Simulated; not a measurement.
## Molecular dynamics of H5NO3Si

Input file:

```yaml
crystal:
  periodic: [false, false, false]
  atoms:
    - { symbol: Si, position_ang: [-0.6753, -0.2231, 0.0007] }
    - { symbol: "N", position_ang: [1.3984, 0.0603, -0.3513] }
    - { symbol: O, position_ang: [-0.5451, -0.6887, -1.4847] }
    - { symbol: H, position_ang: [0.7096, -0.4374, -1.3899] }
    - { symbol: O, position_ang: [-1.3731, 1.1695, 0.4542] }
    - { symbol: O, position_ang: [-0.8229, -1.2446, 1.2327] }
    - { symbol: H, position_ang: [2.0474, -0.5689, 0.0921] }
    - { symbol: H, position_ang: [1.8147, 0.9742, -0.4342] }
    - { symbol: H, position_ang: [-1.4679, 1.8545, -0.2017] }
    - { symbol: H, position_ang: [-1.0856, -0.8958, 2.0821] }
magnetization:
  spin_polarized: true
basis:
  gaussian: { orbitals: STO-3G }
hamiltonian:
  xc: b3lyp
  dispersion: d4
md:
  timestep: 0.5
  n_steps: 150
  ensemble: nve
  temperature: 1000.0
  initial_velocities: maxwell_boltzmann
  seed: 21172
```

Launched with:

```bash
$ dft run input.yaml --threads 1 --pin off --max-ram 2048MiB --backend cpu --events-out ev --progress --plain --runs-dir out
```

It starts from a rough guess of a transition structure, not a stationary point.

Output, in part (step lines, the closing report, with atoms numbered from 0):

```
md step     0: t =     0.00 fs  T =  1000.0 K  F+E_penalty+E_count = -15391.75235199 eV  E_kin = 1.034080 eV  conserved = -15390.71827200 eV  (24 SCF iters)
[... lines left out ...]
Total energy: -15392.31519188 eV, -565.6571500157 hartree
Atom 0 at    -0.420454    -0.209623    -0.117616 Å, force     1.175309     2.005463     0.438052 eV/Å
Atom 1 at     1.445623     0.289260     0.504047 Å, force    -4.686391    -2.616501     0.445644 eV/Å
Atom 2 at    -1.343600    -0.824680    -1.571822 Å, force     4.806583    -1.976313     1.298356 eV/Å
Atom 3 at    -0.514249    -1.596313    -1.710983 Å, force    -3.012625     1.800175    -0.524397 eV/Å
Atom 4 at    -1.214925     1.298001     0.190567 Å, force     0.344911    -0.492019     0.423295 eV/Å
Atom 5 at    -0.579137    -1.336717     1.116231 Å, force    -0.129968    -0.782556     0.683319 eV/Å
Atom 6 at     2.203365    -0.239131     0.074067 Å, force     1.108610    -1.472123    -1.012033 eV/Å
Atom 7 at     1.724659     1.230190     0.294734 Å, force     0.071248     2.889607    -0.925506 eV/Å
Atom 8 at    -1.590486     1.657158    -0.688510 Å, force     0.055822    -0.438009    -0.171182 eV/Å
Atom 9 at    -1.267597    -2.101612     1.005666 Å, force     0.266501     1.082275    -0.655547 eV/Å
Dipole moment:     0.057412    -0.209425    -0.631957 e Å
```

The steps, from the saved trajectory:

```csv
time (fs),T (K),potential energy less start (eV),conserved less start (meV/atom)
0,1000,0.000,0.00
2.5,1273,-0.288,-0.62
5,958,0.047,0.41
7.5,1655,-0.684,-0.70
10,1776,-0.804,-0.11
12.5,2139,-1.182,-0.46
15,1998,-1.031,0.11
17.5,1920,-0.956,-0.42
20,1479,-0.500,-0.47
22.5,997,0.002,-0.10
25,1158,-0.168,-0.43
27.5,1287,-0.294,0.37
30,2223,-1.273,-0.85
32.5,2236,-1.277,0.13
35,2824,-1.898,-1.25
37.5,2115,-1.148,0.48
40,2200,-1.250,-0.86
42.5,1378,-0.385,0.54
45,1683,-0.713,-0.72
47.5,1758,-0.786,-0.30
50,2150,-1.193,-0.36
52.5,2376,-1.431,-0.87
55,1728,-0.750,0.30
57.5,1703,-0.735,-0.77
60,1200,-0.203,0.43
62.5,1895,-0.937,-1.23
65,1425,-0.437,0.21
67.5,1727,-0.757,-0.47
70,1588,-0.605,0.27
72.5,1900,-0.937,-0.58
75,1542,-0.563,-0.23
```

All steps were run. The conserved energy stayed within 1.3 meV per atom of its start (net change -0.23 meV per atom), so the integration is sound. The kinetic energy rose, since the run started high on the potential surface and went downhill. A run of 0.075 ps of so small a system gives no equilibrium averages. The orbitals were unrestricted but ended closed-shell. Limits of this set-up: minimal basis.

The planned step would form N2–H4 and break Si1–N2, O3–H4. These pairs go: N2–H4 1.34 → 3.51 Å, Si1–N2 2.12 → 2.03 Å, O3–H4 1.28 → 1.14 Å. In the last frame they stand as before the step (other bonds may differ from the relaxed reactants and products). It ends as one piece, H5NO3Si. Pairs count as bonded within 1.25 times the sum of covalent radii (0.12 Å more for H–H).

Last frame:

```xyz
10
Properties=species:S:1:pos:R:3
Si -0.420 -0.210 -0.118
N 1.446 0.289 0.504
O -1.344 -0.825 -1.572
H -0.514 -1.596 -1.711
O -1.215 1.298 0.191
O -0.579 -1.337 1.116
H 2.203 -0.239 0.074
H 1.725 1.230 0.295
H -1.591 1.657 -0.689
H -1.268 -2.102 1.006
```

Time of the run: 6.7 min on 1 thread of Arm Neoverse V2, on a shared host, peak memory 0.13 GiB.
